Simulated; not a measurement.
Q: Bk4+, configuration [Rn] 5f7. All-electron calculation, scalar-relativistic Kohn-Sham, LDA (Slater exchange, VWN5 correlation), spin-polarised, spherical densities, finite nucleus; open shells are filled with parallel spins first (spin-orbit coupling, left out, can overturn this in heavy ions); Fermi nuclear charge, rms radius 5.82 fm (estimated from 0.836 A^(1/3) + 0.57 fm). Program: a radial shooting solver on a logarithmic mesh with Libxc functionals. Some entries of the table are withheld. Estimate them.

orbital,occ.,eigenvalue (hartree),<1/r> (bohr^-1)
1s down,1,-4851.233,135.1
1s up,1,-4851.233,135.1
2s up,1,-927.4314,31.90
2s down,1,-927.4293,31.90
2p up,3,-756.4044,25.85
2p down,3,-756.4024,25.85
3s up,1,-239.3958,11.70
3s down,1,-239.3618,11.70
3p up,3,-192.4986,10.02
3p down,3,-192.4631,10.02
3d up,5,-154.9205,9.235
3d down,5,-154.8917,9.236
4s up,1,-64.07399,5.128
4s down,1,-64.04889,5.127
4p up,3,-48.77797,4.446
4p down,3,-48.75462,4.446
4d up,5,-34.49340,4.015
4d down,5,-34.46767,4.015
4f up,7,-19.76863,3.677
4f down,7,-19.73278,3.678
5s up,1,-15.91381,2.357
5s down,1,-15.80410,2.365
5p up,3,-11.04706,2.017
5p down,3,-10.91142,2.024
5d up,5,-6.22842,1.692
5d down,5,-6.07271,1.698
6s up,1,-3.64539,1.029
6s down,1,-3.50870,1.017
6p up,3,-2.41864,(1)
6p down,3,-2.31801,(2)
5f up,7,-1.81805,1.185
5f down,0,-1.66636,1.170
6d up,0,-1.30130,0.5909
6d down,0,-1.24982,0.5720
7s up,0,-1.22277,0.4612
7s down,0,-1.19494,0.4536

A: 
(1) 6p up <1/r> (bohr^-1): 0.8275
(2) 6p down <1/r> (bohr^-1): 0.8107

Run time: the calculation behind this took 0.39 s (wall time) on one thread (processor not recorded).
